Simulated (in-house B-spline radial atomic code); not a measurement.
RPA and G0W0 on Hartree-Fock: the americium ion Am²⁺

Configuration [Rn] 5f7, highest spin, mean-field start Hartree-Fock. Computed with a B-spline radial code for spherical atoms: all electrons, scalar-relativistic (spin-free one-electron X2C), finite nucleus, each spin shell either full or empty, empty states to l = 9 with an (l + 1/2)⁻⁴ tail; G0W0 by contour deformation at full frequency.

Without the two-electron picture change, the correlation of inner shells comes somewhat too large for so heavy an element.

Command:
```bash
python run_gw.py task.json out
```
Settings (radii: box in bohr, nucleus in fm):
```
Z                        95
electrons                93
configuration            [Rn] 5f7
hamiltonian              x2c
method                   hf
lmax                     9
rms_radius               5.9048
spin_polarised           True
box_radius               17.55
intervals                68
```

Run time, properties included: 9.2 s on 1 thread of Arm Neoverse V2, on a shared host.

Energies (hartree):

```csv
term,value
mean-field total,-30391.23137
Hartree-Fock functional on these orbitals,-30391.23137
direct second order,-9.1668
second-order exchange,2.2859
SOSEX correction,2.1668
```

Question: What is the RPA correlation energy, and what remains with SOSEX?

Answer: RPA gives -8.187 hartree (-2.4 eV per electron); RPA + SOSEX gives -6.0202, and the second-order doubles (MP2) -6.881 hartree. RPA lacks exchange-type terms and so overcorrelates at short range.

Quasi-particle levels (eV):

| level | occupied | mean field | Σx - vxc | Σc | QP weight | G0W0 |
| --- | --- | --- | --- | --- | --- | --- |
| 5f up | yes | -23.955 | 0.00 | ? | ? | ? |
| 6p down | yes | -39.48 | 0.00 | -1.11 | 0.957 | -40.58 |
| 7s up | no | -10.819 | 0.00 | -0.86 | 0.986 | -11.675 |

G0W0 = mean field + (Σx - vxc) + Σc, with Σc (partial-wave tail included) taken at the quasi-particle energy. Only the outer levels were computed. Levels of low weight are left out.

Question: Where does G0W0 put 5f up?

Answer: At -23.818 eV, with Σc = 0.14 eV and a quasi-particle weight of 0.941. The tabulated removal energy is 21.7 ± 0.4 eV (NIST, semi-empirical); the calculation leaves out spin-orbit coupling, Breit and QED terms, and what these don't explain is the method's own error.
